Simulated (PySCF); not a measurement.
Delta-SCF ions had no search for a lower state. Excitations are Tamm–Dancoff values on a coarser integration grid. The basis has no diffuse functions, so Rydberg states are missing or too high.

Cartesian coordinates (Å):
```xyz
12

Si     1.9648    -0.8679    -0.1619
C      1.2236     0.2989    -1.1530
Si    -0.5084     0.8922    -0.9403
Si    -1.6134    -0.1349     0.8524
H      1.2508    -1.5012     0.9672
H      3.3565    -1.3405    -0.3385
H      1.8081     0.7241    -1.9666
H     -0.5456     2.3671    -0.7109
H     -1.3157     0.6425    -2.1712
H     -2.9986     0.4017     0.9449
H     -1.6971    -1.6106     0.6714
H     -0.9250     0.1287     2.1463
```
Charge 0, multiplicity 1.

Question: Predict the brightest of the four lowest singlets (TDA), S1 excitation (TDA), vertical ionisation energy (Delta-SCF), LUMO, dipole moment, S1–T1 gap (TDA), S1 oscillator strength and HOMO from PBE0-D3(BJ)/def2-TZVP in PySCF.

Answer: 
```
Property                                        Value
-------------------------------------------  --------
brightest of the four lowest singlets (TDA)   5.15 eV
S1 excitation (TDA)                           5.15 eV
vertical ionisation energy (Delta-SCF)        8.72 eV
LUMO                                         -1.70 eV
dipole moment                                  1.87 D
S1–T1 gap (TDA)                               2.51 eV
S1 oscillator strength                          0.348
HOMO                                         -6.94 eV
```
